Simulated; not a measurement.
## Nudged elastic band run: CH7GeN

Input file:

```yaml
crystal:
  periodic: [false, false, false]
  atoms:
    - { symbol: C, position_ang: [-1.009382, 0.532882, -0.93993] }
    - { symbol: Ge, position_ang: [0.099513, -0.698343, 0.109434] }
    - { symbol: "N", position_ang: [1.101683, 0.315006, 1.297214] }
    - { symbol: H, position_ang: [-1.659065, -0.026093, -1.630588] }
    - { symbol: H, position_ang: [-0.377741, 1.211334, -1.534028] }
    - { symbol: H, position_ang: [-1.636962, 1.136666, -0.267981] }
    - { symbol: H, position_ang: [0.949197, -1.57757, -0.855057] }
    - { symbol: H, position_ang: [-0.766461, -1.63274, 0.983984] }
    - { symbol: H, position_ang: [1.781696, 0.928171, 0.848455] }
    - { symbol: H, position_ang: [1.600521, -0.240313, 1.991397] }
basis:
  gaussian: { orbitals: def2-SVP }
hamiltonian:
  xc: b3lyp
neb:
  order_check: false
  images: 5
  f_tol: 0.05
  max_iterations: 60
  initial_path: idpp
  final_atoms:
    - { symbol: C, position_ang: [-1.01236617, 0.53515202, -0.87451178] }
    - { symbol: Ge, position_ang: [0.15479704, -0.75379461, 0.06137507] }
    - { symbol: "N", position_ang: [1.37651815, -0.01315074, 1.24272992] }
    - { symbol: H, position_ang: [-1.7012505, 0.00162679, -1.54886099] }
    - { symbol: H, position_ang: [-0.41413826, 1.23805995, -1.47494775] }
    - { symbol: H, position_ang: [-1.61104385, 1.1132272, -0.15349121] }
    - { symbol: H, position_ang: [0.98692489, -1.54051775, -0.97629439] }
    - { symbol: H, position_ang: [-0.71370718, -1.72230585, 0.89558238] }
    - { symbol: H, position_ang: [2.0621181, 0.60273196, 0.80744784] }
    - { symbol: H, position_ang: [0.95514679, 0.48797102, 2.02387091] }
```

Command:

```bash
$ dft run input.yaml --threads 2 --pin off --max-ram 3072MiB --backend cpu --events-out ev --progress --plain --runs-dir out
```

Output, in part (warnings, iteration lines, the closing report on the highest movable image, with atoms numbered from 0):

```
NEB end point (image 0): max|allowed force component| = 5.616e-3 eV/Å (the criterion of neb.relax_end_points is 1.000e-2)
NEB end point (image 6): max|allowed force component| = 3.643e-3 eV/Å (the criterion of neb.relax_end_points is 1.000e-2)
NEB iter   1: max|band force component| = 6.398e-1 eV/Å  barrier→ = 0.1034 eV  barrier← = 0.0859 eV  Δτ_max = 0.0857 Å  (162 SCF iters)
NEB iter   2: max|band force component| = 3.298e-1 eV/Å  barrier→ = 0.0809 eV  barrier← = 0.0633 eV  CI = image 3  Δτ_max = 0.0683 Å  (119 SCF iters)
NEB iter   3: max|band force component| = 2.022e-1 eV/Å  barrier→ = 0.0755 eV  barrier← = 0.0579 eV  CI = image 3  Δτ_max = 0.0696 Å  (120 SCF iters)
NEB iter   4: max|band force component| = 6.757e-2 eV/Å  barrier→ = 0.0728 eV  barrier← = 0.0552 eV  CI = image 3  Δτ_max = 0.0077 Å  (120 SCF iters)
NEB iter   5: max|band force component| = 2.481e-2 eV/Å  barrier→ = 0.0726 eV  barrier← = 0.0551 eV  CI = image 3  Δτ_max = 0.0000 Å  (225 SCF iters)
Total energy: -59151.91027435 eV, -2173.7926079777 hartree
Atom 0 at    -1.077290     0.567111    -0.857876 Å, force     0.003400    -0.002730     0.001294 eV/Å
Atom 1 at     0.138594    -0.708090     0.021851 Å, force    -0.006400     0.000394     0.001192 eV/Å
Atom 2 at     1.339501     0.110885     1.131557 Å, force    -0.000810     0.000358    -0.020015 eV/Å
Atom 3 at    -1.781330     0.033501    -1.516005 Å, force    -0.001605     0.001425    -0.000400 eV/Å
Atom 4 at    -0.506560     1.283123    -1.469774 Å, force    -0.001222    -0.001644     0.001976 eV/Å
Atom 5 at    -1.650469     1.130530    -0.106020 Å, force     0.000933    -0.000803    -0.000663 eV/Å
Atom 6 at     0.887126    -1.511898    -1.073640 Å, force     0.000947    -0.000189     0.002655 eV/Å
Atom 7 at    -0.659742    -1.673418     0.927777 Å, force     0.001777     0.002653    -0.002155 eV/Å
Atom 8 at     2.095030     0.700987     0.807442 Å, force     0.000540    -0.000073     0.011261 eV/Å
Atom 9 at     1.298140     0.016269     2.137587 Å, force     0.002439     0.000610     0.004854 eV/Å
Dipole moment:     0.046268     0.165820     0.066968 e Å
```

It converged. A vibrational analysis at the climbing image gives one clearly imaginary mode, 405i cm⁻¹: a first-order saddle point.

Final band (atoms are numbered from 1 in the order of the input):

```json
{"image": "0", "path coordinate (Å)": "0.00", "energy (kcal/mol)": "0.0", "height of N3 over the plane of its neighbours (Å)": "-0.35"}
{"image": "1", "path coordinate (Å)": "0.29", "energy (kcal/mol)": "0.1", "height of N3 over the plane of its neighbours (Å)": "-0.35"}
{"image": "2", "path coordinate (Å)": "0.59", "energy (kcal/mol)": "0.5", "height of N3 over the plane of its neighbours (Å)": "-0.29"}
{"image": "3", "path coordinate (Å)": "0.88", "energy (kcal/mol)": "1.7", "height of N3 over the plane of its neighbours (Å)": "0.00"}
{"image": "4", "path coordinate (Å)": "1.11", "energy (kcal/mol)": "0.9", "height of N3 over the plane of its neighbours (Å)": "0.24"}
{"image": "5", "path coordinate (Å)": "1.33", "energy (kcal/mol)": "0.5", "height of N3 over the plane of its neighbours (Å)": "0.33"}
{"image": "6", "path coordinate (Å)": "1.56", "energy (kcal/mol)": "0.4", "height of N3 over the plane of its neighbours (Å)": "0.34"}
```

Time of the run: 46 s on 2 threads of Intel(R) Xeon(R) Platinum 8488C (Sapphire Rapids), with other jobs on the host, peak memory 0.22 GiB.
